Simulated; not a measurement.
`C[CH2][Zn][Cl]` + H₂S → `[SH][Zn][Cl]` + `CC`  (ligand exchange at a Zn–C bond)

Program: an electronic-structure code. Geometries: PBE0-D4/def2-TZVP. ΔE: electronic, gas phase. CBS: MP2 limit from def2 TZ/QZ plus the TZ coupled-cluster correction, frozen cores. This one scheme is used for every species. DFT in def2-TZVPP. B3LYP here is the variant with VWN-RPA as its local correlation; programs differ in this. Scalar relativity is left out up to krypton. One conformer a species, not always the lowest.

| level | ΔE (kJ/mol) | difference from CCSD(T)/CBS |
| --- | --- | --- |
| BLYP-D4 | -104.3 | 11.3 |
| r2SCANh-D4 | -115.7 | -0.1 |
| r2SCAN0-D4 | -118.8 | -3.2 |
| BHLYP-D4 | -120.9 | -5.3 |
| B2PLYP | -112.6 | 3.0 |
| PBE-QIDH | -116.7 | -1.1 |
| revPBE | -108.6 | 7.0 |
| r2SCAN | -114.0 | 1.6 |
| B3LYP | -112.9 | 2.7 |
| r2SCAN0 | -119.4 | -3.8 |
| LC-ωPBE | -113.3 | 2.3 |
| RPA@PBE/def2-TZVPP | -100.3 | 15.3 |
| CCSD/def2-SVP | -109.1 | 6.5 |
| CCSD/def2-TZVPP | -111.3 | 4.3 |
| CCSD(T)/def2-TZVPP | -108.4 | 7.2 |
| SCS-MP2/def2-QZVPP | -114.3 | 1.3 |
| CCSD(T)/CBS | -115.6 | 0 |

Largest T1 diagnostic among the species: 0.014.

Leaving LDA and LC-ωPBE aside and taking each functional with its dispersion term where it has one, the values spread over 16.7 kJ/mol, from BHLYP-D4 to BLYP-D4. LDA lies +5.5 kJ/mol from PBE without D4. In def2-TZVPP, CCSD(T) changes the Hartree–Fock value by +28.5 kJ/mol (the triples alone add +2.9 kJ/mol) and MP2 changes it by +29.1 kJ/mol.

CCSD(T)/CBS has its own doubt, a few kJ/mol, so smaller differences from it don't rank the levels.

Wall times of runs on species here (3 to 9 atoms): CCSD(T)/def2-SVP single point (2 runs), 0.15 to 0.5 s each on 2 threads; LC-wPBE/def2-TZVPP single point (2 runs), 1 to 1.9 s each on 4 threads; CCSD(T)/def2-TZVPP single point (2 runs), 0.3 to 6 s each on 2 threads; CCSD(T)/def2-QZVPP single point (2 runs), 8 s to 4.8 min each on 2 threads. The processor was Arm Neoverse V2 (where recorded). Some hosts were shared, and the program was a development build.
